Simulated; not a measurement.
Reactions of C₃H₆F₂O (`CCOC(F)F`).

Program: an electronic-structure code. Geometries: PBE0-D4/def2-TZVP. ΔE: electronic, gas phase. CCSD(T)/CBS adds triple-zeta CCSD(T) − MP2 to the extrapolated MP2 energy (def2 sets, frozen cores). This one scheme is used for every species, atoms too. Open shells (•) are unrestricted, without spin–orbit coupling. Spin–orbit coupling would lower the free atoms: a little for C, F, O. Each species was taken in one conformer, which may not be the lowest.

Q: Order these by ΔE at CCSD(T)/CBS, lowest first. (An estimate is asked.)
A. `CCOC(F)F` + `CCC#N` → `CCCCC#N` + `OC(F)F`
B. `CCOC(F)F` → 3 C• + 2 F• + 6 H• + O•
C. `CCOC(F)F` + H₂ → `COC(F)F` + CH₄
D. `CCOC(F)F` + `OCF` → `FCOC(F)F` + ethanol
E. `CCOC(F)F` → `OC(F)F` + ethylene
F. `CCOC(F)F` → `CC(O)(F)CF`
G. `CCOC(F)F` → `F[C]F` + ethanol
H. `CCOC(F)F` + `CBO` → `CBOCC` + `OC(F)F`

A: C (-0.56 eV), A (-0.44 eV), F (-0.21 eV), H (-0.02 eV), D (+0.17 eV), E (+0.70 eV), G (+2.72 eV), B (+49.07 eV).

Largest T1 diagnostic: 0.017, for `F[C]F`.

Wall-clock times of runs on species here: PBE0-D4/def2-TZVP vibrational analysis (15 runs), 0.15 s to 5 min each. They ran on 2 to 4 threads of various AMD EPYC and Arm Neoverse processors (where recorded), plus one NVIDIA H100 GPU for 2 of the runs. Some shared hosts and GPUs; development build.
